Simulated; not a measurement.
The gradient vanishes at this geometry of Ta(O)F3 (point group C3v).

```xyz
5

Ta    -0.0058    -0.0037     0.0066
O      1.0476     0.6695    -1.1857
F      1.0696    -0.9282     1.2460
F     -1.1899    -1.1662    -0.8846
F     -0.9215     1.4286     0.8176
```
Charge 0, spin multiplicity 1.

Question: A frequency calculation with PBE/def2-TZVP with def2 ECPs, restricted follows. What does it show?

Answer: Minimum. Vibrational wavenumbers (cm⁻¹): 166, 166, 189, 257, 257, 665 (the lowest ones). Spin–orbit coupling is left out, which matters for heavy atoms.
